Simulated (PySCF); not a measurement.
PySCF job for C2H7ClOSi, SMILES C[C@@H](O)[SiH2]Cl, HF/def2-TZVP. Geometry optimised at PBE-D3(BJ)/def2-SVP. The structure was generated by enumeration; whether it is a known compound was not checked. Other conformers were not sampled.

```python
import numpy as np
from pyscf import gto, scf, dft, lo
from pyscf.data import radii
from pyscf.prop.polarizability import rks as pol

mol = gto.M(
    atom='''
    C    -2.34098108   -0.62590818    0.72312467
    C    -1.21928983    0.15128014    0.02925917
    O    -1.12996718    1.50622819    0.47820356
    Si    0.48046825   -0.70859673    0.22041695
    Cl    1.91874175    0.24881310   -0.94192480
    H    -2.13006223   -0.76672560    1.80577861
    H    -2.48191806   -1.63153633    0.27620827
    H    -3.29593056   -0.06770771    0.63691403
    H    -1.44072577    0.21793344   -1.05855796
    H    -0.93137445    1.47993473    1.43393158
    H     0.44834763   -2.16077412   -0.17247634
    H     0.88786135   -0.58265008    1.66515444
    ''',
    basis='def2-TZVP',
    charge=0,
    spin=0,
    max_memory=1600,
    verbose=4,
)
mf = scf.RHF(mol).density_fit(auxbasis='def2-universal-jkfit')
mf.conv_tol = 1e-10
mf.max_cycle = 100
mf.kernel()
mf.analyze()

# [left out here: the lines that compute and print the populations, bond orders and multipoles]
```

Output:

```
[...]
MO #149 energy= 2.86442584515936   occ= 0
MO #150 energy= 2.87103389644982   occ= 0
MO #151 energy= 2.9157328703204    occ= 0
MO #152 energy= 2.9995973074512    occ= 0
MO #153 energy= 3.04258632919888   occ= 0
MO #154 energy= 3.05767371863332   occ= 0
MO #155 energy= 3.08954495082045   occ= 0
MO #156 energy= 3.14891867851466   occ= 0
MO #157 energy= 3.18593651274821   occ= 0
MO #158 energy= 3.24636015734824   occ= 0
MO #159 energy= 3.27688121041598   occ= 0
MO #160 energy= 3.31351091287494   occ= 0
MO #161 energy= 3.36497281114171   occ= 0
MO #162 energy= 3.41634254559116   occ= 0
MO #163 energy= 3.45099337525669   occ= 0
MO #164 energy= 3.48903544093454   occ= 0
MO #165 energy= 3.54598571478948   occ= 0
MO #166 energy= 3.58576532213876   occ= 0
MO #167 energy= 3.62928956962492   occ= 0
MO #168 energy= 3.64895118200875   occ= 0
MO #169 energy= 3.69720593047948   occ= 0
MO #170 energy= 3.72353970008459   occ= 0
MO #171 energy= 3.74182832076078   occ= 0
MO #172 energy= 3.77359860426744   occ= 0
MO #173 energy= 3.88540635138615   occ= 0
MO #174 energy= 3.9146039563428    occ= 0
MO #175 energy= 4.09160487905826   occ= 0
MO #176 energy= 4.12455136418382   occ= 0
MO #177 energy= 4.20889260109527   occ= 0
MO #178 energy= 4.29821968347457   occ= 0
MO #179 energy= 4.32136122131582   occ= 0
MO #180 energy= 4.37685535894786   occ= 0
MO #181 energy= 4.57193442927824   occ= 0
MO #182 energy= 4.70755773503715   occ= 0
MO #183 energy= 4.72524001027456   occ= 0
MO #184 energy= 4.81635163836576   occ= 0
MO #185 energy= 5.05811619067061   occ= 0
MO #186 energy= 5.13366400861904   occ= 0
MO #187 energy= 5.68853847895959   occ= 0
MO #188 energy= 5.78274907755921   occ= 0
MO #189 energy= 5.89064786176836   occ= 0
MO #190 energy= 6.14860545103952   occ= 0
MO #191 energy= 6.17701559056401   occ= 0
MO #192 energy= 6.35370101359189   occ= 0
MO #193 energy= 6.72987632733395   occ= 0
MO #194 energy= 6.74777531418254   occ= 0
MO #195 energy= 6.81692394305082   occ= 0
MO #196 energy= 6.94127185129322   occ= 0
MO #197 energy= 7.09521913338511   occ= 0
MO #198 energy= 7.2142715193643    occ= 0
MO #199 energy= 7.28074343613376   occ= 0
MO #200 energy= 7.48249361742544   occ= 0
MO #201 energy= 7.63024868134639   occ= 0
MO #202 energy= 11.4243955638282   occ= 0
MO #203 energy= 11.5320514959809   occ= 0
MO #204 energy= 11.5407312956629   occ= 0
MO #205 energy= 12.0407890881446   occ= 0
MO #206 energy= 23.3349869807625   occ= 0
MO #207 energy= 23.4467519298355   occ= 0
MO #208 energy= 25.706421035891    occ= 0
MO #209 energy= 45.3995661890615   occ= 0
 ** Mulliken pop on meta-lowdin orthogonal AOs  **
 ** Mulliken pop  **
pop of  0 C 1s            1.99999
pop of  0 C 2s            1.03465
pop of  0 C 3s            0.00205
pop of  0 C 4s            0.00129
pop of  0 C 5s            0.00002
pop of  0 C 2px           1.06416
pop of  0 C 2py           1.08370
pop of  0 C 2pz           1.07804
pop of  0 C 3px           0.00218
pop of  0 C 3py           0.00263
pop of  0 C 3pz           0.00231
pop of  0 C 4px           0.00043
pop of  0 C 4py           0.00061
pop of  0 C 4pz           0.00035
pop of  0 C 3dxy          0.00185
pop of  0 C 3dyz          0.00144
pop of  0 C 3dz^2         0.00214
pop of  0 C 3dxz          0.00118
pop of  0 C 3dx2-y2       0.00159
pop of  0 C 4dxy          0.00035
pop of  0 C 4dyz          0.00012
pop of  0 C 4dz^2         0.00039
pop of  0 C 4dxz          0.00011
pop of  0 C 4dx2-y2       0.00028
pop of  0 C 4f-3          0.00091
pop of  0 C 4f-2          0.00013
pop of  0 C 4f-1          0.00007
pop of  0 C 4f+0          0.00085
pop of  0 C 4f+1          0.00029
pop of  0 C 4f+2          0.00009
pop of  0 C 4f+3          0.00004
pop of  1 C 1s            1.99999
pop of  1 C 2s            1.02313
pop of  1 C 3s            0.00238
pop of  1 C 4s            0.00258
pop of  1 C 5s            0.00024
pop of  1 C 2px           1.12738
pop of  1 C 2py           0.81359
pop of  1 C 2pz           1.05649
pop of  1 C 3px           0.00205
pop of  1 C 3py           0.00449
pop of  1 C 3pz           0.00199
pop of  1 C 4px           0.00232
pop of  1 C 4py           0.00112
pop of  1 C 4pz           0.00073
pop of  1 C 3dxy          0.00637
pop of  1 C 3dyz          0.00298
pop of  1 C 3dz^2         0.00354
pop of  1 C 3dxz          0.00125
pop of  1 C 3dx2-y2       0.00235
pop of  1 C 4dxy          0.00033
pop of  1 C 4dyz          0.00018
pop of  1 C 4dz^2         0.00042
pop of  1 C 4dxz          0.00046
pop of  1 C 4dx2-y2       0.00061
pop of  1 C 4f-3          0.00087
pop of  1 C 4f-2          0.00016
pop of  1 C 4f-1          0.00011
pop of  1 C 4f+0          0.00087
pop of  1 C 4f+1          0.00030
pop of  1 C 4f+2          0.00008
pop of  1 C 4f+3          0.00016
pop of  2 O 1s            1.99999
pop of  2 O 2s            1.64819
pop of  2 O 3s            0.00407
pop of  2 O 4s            0.00082
pop of  2 O 5s            0.00003
pop of  2 O 2px           1.93379
pop of  2 O 2py           1.50462
pop of  2 O 2pz           1.44620
pop of  2 O 3px           0.00788
pop of  2 O 3py           0.00344
pop of  2 O 3pz           0.00457
pop of  2 O 4px           0.00106
pop of  2 O 4py           0.00072
pop of  2 O 4pz           0.00105
pop of  2 O 3dxy          0.00126
pop of  2 O 3dyz          0.00159
pop of  2 O 3dz^2         0.00443
pop of  2 O 3dxz          0.00123
pop of  2 O 3dx2-y2       0.00348
pop of  2 O 4dxy          0.00009
pop of  2 O 4dyz          0.00010
pop of  2 O 4dz^2         0.00012
pop of  2 O 4dxz          0.00008
pop of  2 O 4dx2-y2       0.00019
pop of  2 O 4f-3          0.00013
pop of  2 O 4f-2          0.00003
pop of  2 O 4f-1          0.00002
pop of  2 O 4f+0          0.00040
pop of  2 O 4f+1          0.00016
pop of  2 O 4f+2          0.00009
pop of  2 O 4f+3          0.00006
pop of  3 Si 1s           2.00000
pop of  3 Si 2s           1.99990
pop of  3 Si 3s           1.01121
pop of  3 Si 4s           0.00469
pop of  3 Si 5s           0.00005
pop of  3 Si 2px          1.99999
pop of  3 Si 2py          1.99999
pop of  3 Si 2pz          1.99999
pop of  3 Si 3px          0.61726
pop of  3 Si 3py          0.72696
pop of  3 Si 3pz          0.71600
pop of  3 Si 4px          0.01108
pop of  3 Si 4py          0.01086
pop of  3 Si 4pz          0.01013
pop of  3 Si 5px          0.00073
pop of  3 Si 5py          0.00046
pop of  3 Si 5pz          0.00031
pop of  3 Si 6px          0.00001
pop of  3 Si 6py          0.00001
pop of  3 Si 6pz          0.00001
pop of  3 Si 3dxy         0.00881
pop of  3 Si 3dyz         0.00688
pop of  3 Si 3dz^2        0.01562
pop of  3 Si 3dxz         0.00738
pop of  3 Si 3dx2-y2      0.01272
pop of  3 Si 4dxy         0.00175
pop of  3 Si 4dyz         0.00077
pop of  3 Si 4dz^2        0.00248
pop of  3 Si 4dxz         0.00215
pop of  3 Si 4dx2-y2      0.00295
pop of  3 Si 4f-3         0.00143
pop of  3 Si 4f-2         0.00040
pop of  3 Si 4f-1         0.00039
pop of  3 Si 4f+0         0.00118
pop of  3 Si 4f+1         0.00095
pop of  3 Si 4f+2         0.00044
pop of  3 Si 4f+3         0.00062
pop of  4 Cl 1s           2.00000
pop of  4 Cl 2s           1.99995
pop of  4 Cl 3s           1.85361
pop of  4 Cl 4s           0.00082
pop of  4 Cl 5s           0.00011
pop of  4 Cl 2px          1.99999
pop of  4 Cl 2py          1.99999
pop of  4 Cl 2pz          1.99999
pop of  4 Cl 3px          1.76598
pop of  4 Cl 3py          1.86444
pop of  4 Cl 3pz          1.82723
pop of  4 Cl 4px          0.00184
pop of  4 Cl 4py          0.00196
pop of  4 Cl 4pz          0.00184
pop of  4 Cl 5px          0.00051
pop of  4 Cl 5py          0.00040
pop of  4 Cl 5pz          0.00044
pop of  4 Cl 6px          0.00024
pop of  4 Cl 6py          0.00020
pop of  4 Cl 6pz          0.00020
pop of  4 Cl 3dxy         0.00553
pop of  4 Cl 3dyz         0.00398
pop of  4 Cl 3dz^2        0.00176
pop of  4 Cl 3dxz         0.00745
pop of  4 Cl 3dx2-y2      0.00268
pop of  4 Cl 4dxy         0.00029
pop of  4 Cl 4dyz         0.00027
pop of  4 Cl 4dz^2        0.00018
pop of  4 Cl 4dxz         0.00035
pop of  4 Cl 4dx2-y2      0.00023
pop of  4 Cl 4f-3         0.00028
pop of  4 Cl 4f-2         0.00052
pop of  4 Cl 4f-1         0.00011
pop of  4 Cl 4f+0         0.00020
pop of  4 Cl 4f+1         0.00023
pop of  4 Cl 4f+2         0.00023
pop of  4 Cl 4f+3         0.00014
pop of  5 H 1s            0.91241
pop of  5 H 2s            0.00381
pop of  5 H 3s            0.00162
pop of  5 H 2px           0.00002
pop of  5 H 2py           0.00005
pop of  5 H 2pz           0.00130
pop of  6 H 1s            0.89607
pop of  6 H 2s            0.00403
pop of  6 H 3s            0.00166
pop of  6 H 2px           0.00009
pop of  6 H 2py           0.00110
pop of  6 H 2pz           0.00018
pop of  7 H 1s            0.88862
pop of  7 H 2s            0.00490
pop of  7 H 3s            0.00185
pop of  7 H 2px           0.00091
pop of  7 H 2py           0.00034
pop of  7 H 2pz           0.00002
pop of  8 H 1s            0.88932
pop of  8 H 2s            0.00513
pop of  8 H 3s            0.00202
pop of  8 H 2px           0.00016
pop of  8 H 2py           0.00015
pop of  8 H 2pz           0.00136
pop of  9 H 1s            0.65208
pop of  9 H 2s            0.00772
pop of  9 H 3s            0.00498
pop of  9 H 2px           0.00193
pop of  9 H 2py           0.00088
pop of  9 H 2pz           0.00125
pop of  10 H 1s           1.12388
pop of  10 H 2s           0.00346
pop of  10 H 3s           0.00116
pop of  10 H 2px          0.00012
pop of  10 H 2py          0.00509
pop of  10 H 2pz          0.00055
pop of  11 H 1s           1.13555
pop of  11 H 2s           0.00304
pop of  11 H 3s           0.00120
pop of  11 H 2px          0.00060
pop of  11 H 2py          0.00018
pop of  11 H 2pz          0.00483
 [note: PySCF takes these on meta-Lowdin orbitals]
 ** Mulliken atomic charges  **
charge of    0C =     -0.28424
charge of    1C =     -0.05952
charge of    2O =     -0.56988
charge of    3Si =      0.82343
charge of    4Cl =     -0.34415
charge of    5H =      0.08079
charge of    6H =      0.09686
charge of    7H =      0.10337
charge of    8H =      0.10184
charge of    9H =      0.33115
charge of   10H =     -0.13426
charge of   11H =     -0.14540
Dipole moment(X, Y, Z, Debye): -1.56702, -1.82474,  1.57874
Mulliken charges [-0.3529  0.0058 -0.5255  0.5194 -0.3196  0.0999  0.1162  0.1292  0.0935
  0.3285 -0.0411 -0.0532] spin [0. 0. 0. 0. 0. 0. 0. 0. 0. 0. 0. 0.]
lowdin charges [-0.2969 -0.4661 -0.0655  0.0929  0.1629  0.1124  0.1207  0.12    0.1389
  0.1817 -0.0491 -0.0518] spin [0. 0. 0. 0. 0. 0. 0. 0. 0. 0. 0. 0.]
meta_lowdin charges [-0.2842 -0.0595 -0.5699  0.8234 -0.3441  0.0808  0.0969  0.1034  0.1018
  0.3312 -0.1343 -0.1454] spin [0. 0. 0. 0. 0. 0. 0. 0. 0. 0. 0. 0.]
IAO charges [-0.366  -0.1423 -0.5861  0.9652 -0.3628  0.1078  0.1243  0.1323  0.1314
  0.3495 -0.1717 -0.1816] spin [0. 0. 0. 0. 0. 0. 0. 0. 0. 0. 0. 0.]
bond order C1-C2: Mayer 0.979, Wiberg (Lowdin) 1.280
bond order C1-O3: Mayer 0.016, Wiberg (Lowdin) 0.106
bond order C2-O3: Mayer 0.896, Wiberg (Lowdin) 1.505
bond order C1-Si4: Mayer 0.004, Wiberg (Lowdin) 0.150
bond order C2-Si4: Mayer 0.999, Wiberg (Lowdin) 1.057
bond order O3-Si4: Mayer 0.032, Wiberg (Lowdin) 0.128
bond order Si4-Cl5: Mayer 1.059, Wiberg (Lowdin) 1.747
bond order C1-H6: Mayer 0.970, Wiberg (Lowdin) 0.908
bond order C1-H7: Mayer 0.979, Wiberg (Lowdin) 0.905
bond order C1-H8: Mayer 0.981, Wiberg (Lowdin) 0.905
bond order C2-H9: Mayer 0.948, Wiberg (Lowdin) 0.835
bond order O3-H10: Mayer 0.884, Wiberg (Lowdin) 1.011
bond order Si4-H11: Mayer 0.962, Wiberg (Lowdin) 0.944
bond order Si4-H12: Mayer 0.954, Wiberg (Lowdin) 0.939
dipole / D [-1.567  -1.8247  1.5787] traceless quadrupole (Buckingham) / D A [[-1.8101  2.9047  0.9372]
 [ 2.9047 -3.3048  2.4805]
 [ 0.9372  2.4805  5.1148]]
ESP charges [-0.6469  0.4378 -0.6795  0.0873 -0.1555  0.164   0.1646  0.1712  0.071
  0.4216 -0.0127 -0.0228]
Isotropic polarizability 62.6669755844
Polarizability anisotropy 9.64561772168
 [note: both in bohr^3. This anisotropy is taken from the diagonal elements only (xx 69.09, yy 59.67, zz 59.24), so it depends on the axes; the rotation-invariant anisotropy also includes the off-diagonal elements (xy 2.22, xz -5.97, yz -1.29) and is considerably larger]
```

The calculation finished and met its thresholds.
